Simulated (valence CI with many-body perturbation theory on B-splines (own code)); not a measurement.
# Which ion has this spectrum?

A relativistic CI+MBPT calculation for an atom or ion with 15 electrons gives these levels (Ry):

```csv
J,Parity,E,g
3/2,odd,0.00,1.31
3/2,even,28.07,0.76
5/2,even,65.12,1.17
3/2,odd,186.08,1.44
5/2,odd,187.25,1.16
1/2,odd,189.22,0.62
5/2,even,210.39,1.41
3/2,even,212.67,1.06
5/2,even,213.48,0.96
1/2,even,213.65,0.98
1/2,even,214.29,1.12
3/2,even,214.42,0.94
7/2,even,214.76,0.98
5/2,even,219.05,1.12
```

The energies are calculated, and their last digits are not significant.

Task: Which is it?
A. Bh92+
B. Sg91+
C. Mt94+
D. Cn97+

Result: C. Mt94+, ground level (3s^2 3p1/2^2 3p3/2) J=3/2.

The calculation behind this needed 2.1 min (wall time) on one thread of Intel Xeon Platinum 8488C (Sapphire Rapids). The host was shared with other jobs.
